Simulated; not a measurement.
Problem. The mean radii <r> (bohr) of the occupied orbitals of an atom or ion are listed with their occupations. Calculated with a radial shooting solver on a logarithmic mesh with Libxc functionals: scalar-relativistic Kohn-Sham, r2SCAN, spin-polarised, spherical densities, finite nucleus; meta-GGA in the generalised Kohn-Sham scheme; Fermi nuclear charge, rms radius of each element as measured or else 0.836 A^(1/3) + 0.57 fm.

orbital  occ.      <r>
1s up       1  0.01124
1s down     1  0.01124
2s up       1  0.04711
2s down     1  0.04711
2p up       3  0.04576
2p down     3  0.04576
3s up       1   0.1221
3s down     1   0.1221
3p up       3   0.1294
3p down     3   0.1294
3d up       5   0.1187
3d down     5   0.1187
4s up       1   0.2614
4s down     1   0.2614
4p up       3   0.2872
4p down     3   0.2872
4d up       5   0.2967
4d down     5   0.2967
4f up       7   0.2851
4f down     7   0.2851
5s up       1   0.5272
5s down     1   0.5272
5p up       3   0.6009
5p down     3   0.6009
5d up       5   0.6888
5d down     5   0.6887
6s up       1    1.140
6s down     1    1.141
6p up       3    1.424
6p down     3    1.423
5f up       7   0.9302
5f down     7   0.9291
7p up       1    3.476

Name the element and its charge. Open shells, if any, are filled with parallel spins first.

Solution. Z = 104, rutherfordium, charge +3: Rf3+ in [Rn] 5f14 7p1. The 1s radius gives Z: for a bare nucleus <r> = (2 gamma + 1)/(2Z) with gamma = sqrt(1 - (Z/c)^2), 0.01107 bohr for Z = 104, and screening makes it slightly larger (0.01124 here). The occupations add up to 101, and the charge is Z minus that.

Run time: the run behind this needed 0.41 s of wall time on one thread (processor not recorded).
